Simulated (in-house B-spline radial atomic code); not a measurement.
The outermost shell (largest non-relativistic mean radius) with and without relativity; Dirac values are averaged over j. Computed with a B-spline radial code for spherical atoms: non-relativistic Hartree-Fock and Dirac-Hartree-Fock, averages of the configuration (point nuclei without relativity, finite nuclei with it).

```
 ion      configuration  outermost shell  radius non-relativistic (bohr)  radius Dirac (bohr)  radius change (%)  level non-relativistic (eV)  level Dirac (eV)  spin-orbit splitting (eV)
 B4+                1s1               1s                             0.3              0.29987          -0.044384                     -340.142           -340.26                          -
 F4+       [He] 2s2 2p1               2s                          0.8429              0.84184           -0.12597                     -127.036           -127.19                          -
Ar4+       [Ne] 3s2 3p2               3p                          1.3449               1.3436          -0.093994                      -73.221           -73.245                    0.26767
Xe4+  [Kr] 4d10 5s2 5p2                ?                               ?                    ?                  ?                            ?                 ?                          ?
Am4+           [Rn] 5f5                ?                               ?                    ?                  ?                            ?                 ?                          ?
Cf4+           [Rn] 5f8               6p                          1.6478               1.5433            -6.3448                      -68.081           -73.507                      16.19
```

Problem. Fill in the row of Xe4+.

Solution. outermost shell: 5p; radius non-relativistic (bohr): 1.9823; radius Dirac (bohr): 1.9583; radius change (%): -1.2102; level non-relativistic (eV): -52.527; level Dirac (eV): -52.969; spin-orbit splitting (eV): 1.8288.

Problem. Fill in the row of Am4+.

Solution. outermost shell: 6p; radius non-relativistic (bohr): 1.7195; radius Dirac (bohr): 1.6259; radius change (%): -5.4432; level non-relativistic (eV): -65.167; level Dirac (eV): -69.309; spin-orbit splitting (eV): 13.272.

Problem. Which member changes most?

Solution. Californium (Cf4+): its 6p shell contracts by 6.3 %.

Run times: 12 timed runs behind this needed 0.01 to 2.2 s of wall time each (median 0.15 s), on one thread (processor not recorded).
